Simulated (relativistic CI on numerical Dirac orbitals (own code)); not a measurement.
**Level scheme of Mc106+**

These numbers are calculated, not measured: Dirac-Coulomb-Breit CI, KLI orbitals optimised for each configuration, model QED (radiative potential, 1s self-energy scaled to tabulated hydrogen-like ionisation energies up to Z = 110 and extrapolated), unscaled Slater integrals (own radial code, finite nucleus).

CI space (outside the closed core 1s2): 2s²2p⁵, 2s2p⁶, 2s²2p⁴3s, 2s²2p⁴3p, 2s²2p⁴3d, 2p⁶3s, 2s2p⁵3s, 2p⁶3p, 2s²2p⁴4s, 2p⁶3d, 2s²2p⁴4p, 2s²2p³3s², 2s2p⁵3p, 2s²2p⁴4d, 2s²2p⁴4f, 2s²2p³3s3p. Levels of other configurations are missing.

The lowest level is 2s²2p⁵ ²P°3/2, with 100 % of that term; Hund's rules for 2s²2p⁵ give ²P° with J = 3/2, in agreement.

```
No.  Configuration  Term     J   E (eV)    %  Lifetime (s)       jj configuration (%)
  1         2s²2p⁵   ²P°   3/2      0.0  100                            2p3/2^3 (100)
  2         2s²2p⁵   ²P°   1/2  12863.2  100      6.06e-14        2p1/2 2p3/2^4 (100)
  3          2s2p⁶    ²S   1/2  13740.1  100      3.73e-16                   2s (100)
  4      2p⁴(3P)3s    ⁴P   5/2  19202.0   67      2.41e-15           2p3/2^2 3s (100)
  5      2p⁴(3P)3s    ²P   3/2  19225.0   56      4.04e-16           2p3/2^2 3s (100)
  6      2p⁴(1S)3s    ²S   1/2  19335.4   66      8.06e-16           2p3/2^2 3s (100)
  7      2p⁴(3P)3p   ²D°   5/2  19456.8   37      4.84e-14        2p3/2^2 3p1/2 (100)
  8      2p⁴(3P)3p   ⁴P°   3/2  19461.1   30      8.35e-14        2p3/2^2 3p1/2 (100)
  9      2p⁴(1S)3p   ²P°   1/2  19583.1   74      5.66e-14        2p3/2^2 3p1/2 (100)
 10      2p⁴(3P)3p   ⁴D°   7/2  23150.7   67      4.66e-15        2p3/2^2 3p3/2 (100)
 11      2p⁴(3P)3p   ²D°   5/2  23152.7   52      4.67e-15        2p3/2^2 3p3/2 (100)
 12      2p⁴(1D)3p   ²P°   1/2  23155.2   52      4.68e-15        2p3/2^2 3p3/2 (100)
 13      2p⁴(3P)3p   ²P°   3/2  23250.8   50      4.10e-15        2p3/2^2 3p3/2 (100)
 14      2p⁴(1S)3p   ²P°   3/2  23303.9   72      4.63e-15        2p3/2^2 3p3/2 (100)
 15      2p⁴(3P)3d    ²F   7/2  23399.5   39      6.42e-15        2p3/2^2 3d3/2 (100)
 16      2p⁴(1D)3d    ²F   5/2  23406.2   30      8.17e-16        2p3/2^2 3d3/2 (100)
 17      2p⁴(3P)3d    ⁴D   3/2  23410.0   31      2.62e-15        2p3/2^2 3d3/2 (100)
 18      2p⁴(3P)3d    ⁴P   1/2  23415.9   54      3.37e-16        2p3/2^2 3d3/2 (100)
 19      2p⁴(1S)3d    ²D   3/2  23533.1   70      1.59e-15        2p3/2^2 3d3/2 (100)
 20      2p⁴(3P)3d    ⁴F   9/2  24065.0   67      3.48e-13        2p3/2^2 3d5/2 (100)
 21      2p⁴(1D)3d    ²F   7/2  24067.0   50      1.33e-13        2p3/2^2 3d5/2 (100)
 22      2p⁴(3P)3d    ²P   1/2  24093.8   66      2.16e-16        2p3/2^2 3d5/2 (100)
 23      2p⁴(3P)3d    ²D   5/2  24131.7   54      8.62e-17        2p3/2^2 3d5/2 (100)
 24      2p⁴(3P)3d    ²P   3/2  24133.2   47      8.04e-17        2p3/2^2 3d5/2 (100)
 25      2p⁴(1S)3d    ²D   5/2  24215.0   70      1.86e-16        2p3/2^2 3d5/2 (100)
 26      2p⁴(3P)4s    ⁴P   5/2  29792.8   67      1.08e-15           2p3/2^2 4s (100)
 27      2p⁴(3P)4s    ²P   3/2  29800.3   56      6.06e-16           2p3/2^2 4s (100)
 28      2p⁴(3P)4p   ²D°   5/2  29892.2   37      1.03e-15        2p3/2^2 4p1/2 (100)
 29      2p⁴(3P)4p   ⁴P°   3/2  29894.2   30      1.02e-15        2p3/2^2 4p1/2 (100)
 30      2p⁴(1S)4s    ²S   1/2  29921.8   66      8.24e-16           2p3/2^2 4s (100)
 31      2p⁴(1S)4p   ²P°   1/2  30019.0   74      1.03e-15        2p3/2^2 4p1/2 (100)
 32      2p⁴(3P)4p   ⁴D°   7/2  31398.3   67      4.68e-15        2p3/2^2 4p3/2 (100)
 33      2p⁴(3P)4p   ²D°   5/2  31399.0   52      4.48e-15        2p3/2^2 4p3/2 (100)
 34      2p⁴(1D)4p   ²P°   1/2  31400.0   52      4.27e-15        2p3/2^2 4p3/2 (100)
 35      2p⁴(3P)4p   ²P°   3/2  31432.5   53      4.71e-15        2p3/2^2 4p3/2 (100)
 36      2p⁴(3P)4d    ²F   7/2  31491.8   39      1.46e-15        2p3/2^2 4d3/2 (100)
 37      2p⁴(1D)4d    ²F   5/2  31494.3   30      9.51e-16        2p3/2^2 4d3/2 (100)
 38      2p⁴(3P)4d    ⁴D   3/2  31496.6   29      1.35e-15        2p3/2^2 4d3/2 (100)
 39      2p⁴(3P)4d    ⁴P   1/2  31497.7   54      6.32e-16        2p3/2^2 4d3/2 (100)
 40      2p⁴(1S)4p   ²P°   3/2  31531.5   69      4.60e-15        2p3/2^2 4p3/2 (100)
 41      2p⁴(1S)4d    ²D   3/2  31620.4   72      1.18e-15        2p3/2^2 4d3/2 (100)
 42      2p⁴(3P)4d    ⁴F   9/2  31779.6   67      1.10e-15        2p3/2^2 4d5/2 (100)
 43      2p⁴(1D)4d    ²F   7/2  31780.4   50      1.10e-15        2p3/2^2 4d5/2 (100)
 44      2p⁴(3P)4d    ²P   1/2  31790.2   66      4.07e-16        2p3/2^2 4d5/2 (100)
 45      2p⁴(3P)4d    ²D   5/2  31804.4   54      1.95e-16        2p3/2^2 4d5/2 (100)
 46      2p⁴(3P)4d    ²P   3/2  31805.0   47      1.92e-16        2p3/2^2 4d5/2 (100)
 47      2p⁴(3P)4f   ²G°   9/2  31823.1   40      5.03e-16        2p3/2^2 4f5/2 (100)
 48      2p⁴(1D)4f   ²G°   7/2  31825.3   35      4.99e-16        2p3/2^2 4f5/2 (100)
 49      2p⁴(1D)4f   ²F°   5/2  31827.3   36      5.03e-16        2p3/2^2 4f5/2 (100)
 50      2p⁴(3P)4f   ⁴D°   3/2  31828.8   43      5.00e-16        2p3/2^2 4f5/2 (100)
 51      2p⁴(3P)4f   ⁴D°   1/2  31829.3   67      4.94e-16        2p3/2^2 4f5/2 (100)
 52      2p⁴(1S)4d    ²D   5/2  31914.8   69      3.99e-16        2p3/2^2 4d5/2 (100)
 53      2p⁴(1S)4f   ²F°   5/2  31951.5   73      5.05e-16         2p3/2^2 4f5/2 (93)
 54      2p⁴(3P)4f   ⁴G°  11/2  31953.3   67      5.46e-16        2p3/2^2 4f7/2 (100)
 55      2p⁴(1D)4f   ²G°   9/2  31954.5   49      5.46e-16        2p3/2^2 4f7/2 (100)
 56      2p⁴(1D)4f   ²F°   7/2  31958.3   54      5.23e-16        2p3/2^2 4f7/2 (100)
 57      2p⁴(3P)4f   ²D°   3/2  31959.2   55      5.29e-16        2p3/2^2 4f7/2 (100)
 58      2p⁴(1D)4f   ²D°   5/2  31960.7   50      5.13e-16         2p3/2^2 4f7/2 (93)
 59      2p⁴(1S)4f   ²F°   7/2  32082.5   69      5.36e-16        2p3/2^2 4f7/2 (100)
 60      2p⁴(3P)3s    ⁴P   3/2  32128.0   88      5.96e-15     2p1/2 2p3/2^3 3s (100)
 61      2p⁴(1D)3s    ²D   5/2  32135.2   67      3.22e-15     2p1/2 2p3/2^3 3s (100)
 62      2p⁴(3P)3s    ²P   1/2  32146.0   67      4.88e-16     2p1/2 2p3/2^3 3s (100)
 63      2p⁴(1D)3s    ²D   3/2  32153.1   65      5.42e-16     2p1/2 2p3/2^3 3s (100)
 64      2p⁴(3P)3p   ⁴P°   1/2  32358.9   50      4.12e-14  2p1/2 2p3/2^3 3p1/2 (100)
 65      2p⁴(3P)3p   ⁴D°   3/2  32360.2   51      4.14e-14  2p1/2 2p3/2^3 3p1/2 (100)
 66      2p⁴(1D)3p   ²F°   5/2  32362.8   52      4.66e-14  2p1/2 2p3/2^3 3p1/2 (100)
 67      2p⁴(1D)3p   ²P°   3/2  32500.9   44      1.79e-14   2p1/2 2p3/2^3 3p1/2 (99)
 68        2s2p⁵3s   ⁴P°   5/2  32860.2  100      7.56e-16        2s 2p3/2^3 3s (100)
 69        2s2p⁵3s   ²P°   3/2  32927.3   70      3.24e-16         2s 2p3/2^3 3s (99)
 70        2s2p⁵3s   ²P°   1/2  33053.2   89      2.08e-16        2s 2p3/2^3 3s (100)
```

Energies count from the lowest computed level; ° marks odd parity; lifetimes are radiative, by E1, M1, E2, M2 decay to levels of this space only. Percentages are summed over parent terms; the parents shown are those of the largest component, closed shells are left out there. Filled j subshells are mostly left out of the jj labels.

The mean weight of the leading LS term, summed over parents, in these 70 levels is 58 %, and that of the leading jj configuration (from the same eigenvectors) 100 %, so jj coupling describes them better and the LS labels are nominal.

At this charge energies of transitions that change n are usually good to better than 1 %, and those within a shell (Δn = 0) to a few per cent.

LS names give the leading component of a level, which can be under half, so a name can repeat, a term be missing and a line seem to break the LS rules.

The calculation behind this took 0.85 s of wall time on one thread (processor not recorded).
